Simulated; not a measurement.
`[SiH3]C[BH][AlH][SiH3]` + CH₃NH₂ → `C[NH][AlH][SiH3]` + `BC[SiH3]` at 500 K and 1 bar (cleavage of the Al–B bond).

Program: an electronic-structure code. Geometries: PBE0-D4/def2-TZVP. ΔE: electronic, gas phase. CCSD(T)/CBS is the MP2 limit (def2-TZVPP, def2-QZVPP) plus CCSD(T) − MP2 in def2-TZVPP, frozen cores. One conformer a species, not always the lowest.

```json
{"species": "`[SiH3]C[BH][AlH][SiH3]`", "CCSD(T)/CBS energy (Eh)": "-888.98922", "H − E (kJ/mol)": "319.0", "S (J/(mol·K))": "529.6"}
{"species": "CH₃NH₂", "CCSD(T)/CBS energy (Eh)": "-95.75281", "H − E (kJ/mol)": "191.8", "S (J/(mol·K))": "270.3"}
{"species": "`C[NH][AlH][SiH3]`", "CCSD(T)/CBS energy (Eh)": "-628.67306", "H − E (kJ/mol)": "276.8", "S (J/(mol·K))": "436.2"}
{"species": "`BC[SiH3]`", "CCSD(T)/CBS energy (Eh)": "-356.11784", "H − E (kJ/mol)": "228.6", "S (J/(mol·K))": "357.7"}
```

H − E and S are ideal-gas, rigid-rotor, harmonic terms from PBE0-D4/def2-TZVP, for one conformer and one mirror image of each species. 1 Eh = 2625.50 kJ/mol, R = 8.31446 J/(mol·K).

**Question.** By hand: ΔE, ΔH, ΔS and ΔG.

**Answer.** ΔE = (-628.67306) + (-356.11784) − (-888.98922) − (-95.75281) = -0.04887 Eh = -128.3 kJ/mol. Δ(H − E) = 276.8 + 228.6 − 319.0 − 191.8 = -5.4, so ΔH = -133.7 kJ/mol. ΔS = 436.2 + 357.7 − 529.6 − 270.3 = -6.0 J/(mol·K). ΔG = -133.7 − 500 × (-6.0)/1000 = -130.7 kJ/mol.

**Question.** By hand: the equilibrium constant, and the temperature at which ΔG would vanish if ΔH and ΔS stayed fixed.

**Answer.** log₁₀ K = −ΔG/(RT ln 10) = 13.7. ΔG = 0 at ΔH/ΔS = 22283 K, far beyond where these terms or the molecules hold.

The number of gas molecules stays the same, so ΔS is small and ΔH decides. A doubt of 5 kJ/mol in ΔE shifts log₁₀ K by 0.5 here. Other conformers and mirror images would add mixing entropy, several J/(mol·K) or more a flexible species. Modes under 60 cm⁻¹, often nearly free rotors, make the harmonic entropy too high. These are equilibria of isolated gas molecules and say nothing of rates. Largest T1 diagnostic: 0.013 (customary marks: 0.02 for closed shells, 0.045 for open ones).

Wall-clock times of runs on species here (7 to 15 atoms): PBE0-D4/def2-TZVPP single point (4 runs), 1.1 to 3.6 s each; MP2/def2-QZVPP single point (4 runs), 4.9 to 28 s each; PBE0-D4/def2-TZVP relaxation (4 runs), 4.4 s to 2.4 min each; CCSD(T)/def2-TZVPP single point (4 runs), 7 s to 6.3 min each; PBE0-D4/def2-TZVP vibrational analysis (4 runs), 25 s to 2.8 min each. They ran on 2 to 4 threads of various Arm Neoverse and Intel Xeon processors (where recorded). Some hosts were shared with other jobs. The program was a development build.
